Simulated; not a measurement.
Reactions of `[NH2][Al]([NH2])[NH2]`.

Calculated with an electronic-structure code (gas phase, PBE0-D4/def2-TZVP geometries, no zero-point term in ΔE). CBS: MP2 limit from def2 TZ/QZ plus the TZ coupled-cluster correction, frozen cores. This one scheme is used for every species. Functionals use def2-TZVPP. B3LYP here is the variant with VWN-RPA as its local correlation; programs differ in this. def2 core potentials past Kr. For Br, Ge, Se, Sn outer-core shells are correlated without core-valence functions, which leaves a few kJ/mol of doubt a bond. Scalar relativity is left out up to krypton. One conformer a species, not always the lowest. Close contacts that the SMILES don't draw, and that count in the energies: S···B 2.10 Å in `B[Si](C)(F)S`.

```tsv
reaction	B3LYP-D4 (kcal/mol)	CCSD(T)/CBS(def2) (kcal/mol)
`[NH2][Al]([NH2])[NH2]` + `[NH2][GeH2][CH2][SiH3]` → `[NH2][AlH][NH2]` + `N[SiH2][CH2][GeH2][NH2]`	4.9	5.5
`[NH2][Al]([NH2])[NH2]` + `CO[SiH](C)N` → `C[O][Al]([NH2])[NH2]` + `C[SiH](N)N`	0.0	0.3
`[NH2][Al]([NH2])[NH2]` + `B[Si](C)(F)S` → `[NH2][Al]([NH2])[SH]` + `B[Si](C)(N)F`	-5.2	-5.4
`[NH2][Al]([NH2])[NH2]` + `Cl[SiH2][O][GeH3]` → `[NH2][Al]([NH2])[Cl]` + `N[SiH2][O][GeH3]`	-9.6	-9.5
`[NH2][Al]([NH2])[NH2]` + `C[SiH](Cl)Br` → `[CH3][Al]([NH2])[NH2]` + `N[SiH](Cl)Br`	5.7	6.3
`[NH2][Al]([NH2])[NH2]` + ethane → `C[CH2][Al]([NH2])[NH2]` + NH₃	22.5	22.3
`[NH2][Al]([NH2])[NH2]` + `O[SiH](F)[SeH]` → `[NH2][Al]([NH2])[OH]` + `N[SiH](F)[SeH]`	-1.4	-1.4
`[NH2][Al]([NH2])[NH2]` + `[SiH3][O][SnH3]` → `[NH2][Al]([NH2])[O][SiH3]` + `[NH2][SnH3]`	-8.7	-8.1
`[NH2][Al]([NH2])[NH2]` + HCl → `[NH2][Al]([NH2])[Cl]` + NH₃	-21.4	-21.4
`[NH2][Al]([NH2])[NH2]` + propane → `C[CH2][Al]([NH2])[NH2]` + CH₃NH₂	31.7	33.0
```

Largest T1 diagnostic: 0.013, for `[SiH3][O][SnH3]`.

Wall-clock times of runs on species here (2 to 15 atoms): PBE0-D4/def2-TZVPP single point (28 runs), 0.2 to 7.5 s each on 2 to 4 threads, plus one NVIDIA H100 GPU for 2 of the runs; PBE0-D4/def2-TZVP vibrational analysis (22 runs), 1.5 s to 7.6 min each on 2 to 4 threads. They ran on various AMD EPYC, Arm Neoverse and Intel Xeon processors (where recorded). Some hosts and some GPUs were shared, and the program was a development build.
